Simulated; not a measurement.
Isolated molecules relaxed with PBE0-D4/def2-TZVP; ΔE leaves out vibrations. CCSD(T)/CBS is the MP2 limit (def2-TZVPP, def2-QZVPP) plus CCSD(T) − MP2 in def2-TZVPP, frozen cores. Functionals use def2-TZVPP. One conformer a species, not always the lowest.

Reaction (redistribution): `CN[SiH](Cl)Cl` + `[SiH3][NH][AlH][Cl]` → `[SiH3]N[SiH](Cl)Cl` + `C[NH][AlH][Cl]`

```tsv
species	PBE energy (Eh)
`CN[SiH](Cl)Cl`	-1305.31584
`[SiH3][NH][AlH][Cl]`	-1049.50404
`[SiH3]N[SiH](Cl)Cl`	-1556.62146
`C[NH][AlH][Cl]`	-798.19798
```

Q: Work out ΔE.

A: ΔE = (-1556.62146) + (-798.19798) − (-1305.31584) − (-1049.50404) = 0.00044 Eh = +0.3 kcal/mol. CCSD(T)/CBS gives +0.5 kcal/mol.

Largest T1 diagnostic among the species: 0.010.

Leaving LDA and LC-ωPBE aside and taking each functional with its dispersion term where it has one, the values, not all of them listed here, spread over 0.5 kcal/mol, from BLYP-D4 to r2SCAN0-D4.

Wall times of runs on species here: PBE0-D4/def2-TZVP vibrational analysis (4 runs), 2.3 to 4.2 min each. They ran on 2 to 4 threads of Arm Neoverse V1 or Intel Xeon Platinum 8488C (where recorded). Some shared hosts; development build.
